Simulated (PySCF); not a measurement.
This PySCF input asks for the NMR shieldings of `InChI=1S/C3H7B/c4-3-1-2-3/h3H,1-2,4H2`; the geometry comes from GFN2-xTB.

```python
import basis_set_exchange as bse
import numpy as np
from pyscf import gto, dft
from pyscf.prop import nmr

atoms = """
B     1.621155    0.170069    0.191009
C     0.210403    0.428809   -0.357032
C    -1.000921    0.265862    0.554692
C    -0.770458   -0.727876   -0.513618
H     1.787317   -0.657676    1.001745
H     2.533153    0.793425   -0.193977
H     0.080158    1.203248   -1.106409
H    -1.800072    0.983277    0.441286
H    -0.820166   -0.027473    1.577460
H    -1.405888   -0.716091   -1.386847
H    -0.429257   -1.712904   -0.234275
"""
names = dict.fromkeys(["B", "C", "H"], "pcSseg-1")
basis = {el: gto.basis.parse(bse.get_basis(n, elements=[el], fmt="nwchem")) for el, n in names.items()}
mol = gto.M(atom=atoms, basis=basis, charge=0, verbose=0)
mf = dft.RKS(mol, xc="PBE0")
mf.grids.level = 2
mf.grids.alignment = dft.numint.BLKSIZE   # the property module wants whole blocks of grid points
mf.conv_tol = 1e-9
mf.kernel()

calc = nmr.RKS(mf)   # GIAO
C = mf.mo_coeff
Co = C[:, mf.mo_occ > 0]
resp = mf.gen_response(singlet=True, hermi=2)
def vind(x):   # induced exchange potential for any number of trial vectors
    d = np.einsum("pi,xij,qj->xpq", C, 2 * x.reshape(-1, C.shape[1], Co.shape[1]), Co, optimize=True)
    return np.einsum("xpq,pi,qj->xij", resp(d - d.transpose(0, 2, 1)), C, Co, optimize=True).ravel()
mo1, _ = nmr.rhf.solve_mo1(calc, with_cphf=vind)
sigma = calc.kernel(mo1)
for i, s in enumerate(sigma):   # ppm
    print("%2d %-2s %9.2f" % (i, mol.atom_pure_symbol(i), np.trace(s) / 3))
```

Problem. What are the results?

Solution. 
```
 0 B      14.68
 1 C     168.21
 2 C     173.36
 3 C     173.42
 4 H      24.91
 5 H      23.92
 6 H      30.42
 7 H      30.49
 8 H      30.69
 9 H      30.49
10 H      30.69
```

These numbers come from an equivalent density-fitted implementation of the same equations, which agrees with the script to about 0.01 ppm for H and up to a few tenths of a ppm for heavy atoms, so last digits may differ.

Size and cost of the density-fitted run: 103 basis functions, 5.8 s wall time on 1 thread of an Arm Neoverse V1, shared host; peak memory 0.48 GiB.
